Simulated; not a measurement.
Consider the redistribution: `C[O][Ga]([OH])[SH]` + `O=C(S)O[SiH3]` → `C[O][Ga]([SH])[SH]` + `O=C(O)O[SiH3]`.

Isolated molecules relaxed with PBE0-D4/def2-TZVP; ΔE leaves out vibrations. CCSD(T)/CBS is the MP2 limit (def2-TZVPP, def2-QZVPP) plus CCSD(T) − MP2 in def2-TZVPP, frozen cores. Functionals use def2-TZVPP. For Ga outer-core shells are correlated without core-valence functions, which leaves a few kJ/mol of doubt a bond. Scalar relativity is left out up to krypton. Each species was taken in one conformer, which may not be the lowest.

```
             level  ΔE (eV)
            PBE-D4    -0.60
           ωB97X-V    -0.66
SCS-MP2/def2-TZVPP    -0.55
CCSD(T)/def2-TZVPP    -0.61
```

What does CCSD(T)/CBS give? (An estimate is asked.)

The program gave: -0.59 eV. The listed levels differ from it by -0.01, -0.07, 0.04, -0.02 eV.

Largest T1 diagnostic among the species: 0.015.

From PBE to PBE0 (25 % exact exchange), in def2-TZVPP and without D4, ΔE moves by −0.11 eV. In def2-TZVPP, CCSD(T) changes the Hartree–Fock value by +0.23 eV (the triples alone add +0.04 eV) and MP2 changes it by +0.28 eV.

CCSD(T)/CBS has its own doubt, a few kJ/mol and more with outer-core shells, so smaller differences from it don't rank the levels.

Wall times of runs on species here (9 to 10 atoms): PBE-D4/def2-TZVPP single point (4 runs), 1.9 to 5.5 s each; PBE0-D4/def2-TZVP vibrational analysis (2 runs), 92 s to 2.8 min each. They ran on 2 to 4 threads of various AMD EPYC and Arm Neoverse processors. The hosts were shared with other jobs. The program was a development build.
